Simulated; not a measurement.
Cu(PH3)(SMe) (CH6CuPS). The state is a singlet with charge 0. Geometry PBE0-D4/def2-SVP; atoms count from 1.

```xyz
10

Cu   -0.155    0.233    0.754
P    -1.558   -1.265    1.524
H    -2.802   -1.479    0.873
H    -2.057   -1.117    2.844
H    -1.163   -2.626    1.622
S     1.220    1.738    0.070
C     1.562    1.200   -1.644
H     2.021    0.201   -1.687
H     2.274    1.915   -2.083
H     0.658    1.201   -2.272
```

**Question.** Estimate the Mulliken populations from the PBE0/def2-TZVP orbitals of the program.

**Answer.** 
```json
{"atom": "Cu1", "charge (e)": "-0.04", "d electrons": "9.83"}
{"atom": "P2", "charge (e)": "-0.03", "d electrons": "–"}
{"atom": "H3", "charge (e)": "0.12", "d electrons": "–"}
{"atom": "H4", "charge (e)": "0.12", "d electrons": "–"}
{"atom": "H5", "charge (e)": "0.12", "d electrons": "–"}
{"atom": "S6", "charge (e)": "-0.33", "d electrons": "–"}
{"atom": "C7", "charge (e)": "-0.33", "d electrons": "–"}
{"atom": "H8", "charge (e)": "0.12", "d electrons": "–"}
{"atom": "H9", "charge (e)": "0.14", "d electrons": "–"}
{"atom": "H10", "charge (e)": "0.12", "d electrons": "–"}
```
Mulliken values depend strongly on the basis.

**Question.** And the Mayer bond orders between heavy atoms (over 0.3)?

**Answer.** Cu1–P2 0.83 (2.19 Å); Cu1–S6 1.07 (2.15 Å); S6–C7 1.00 (1.83 Å).
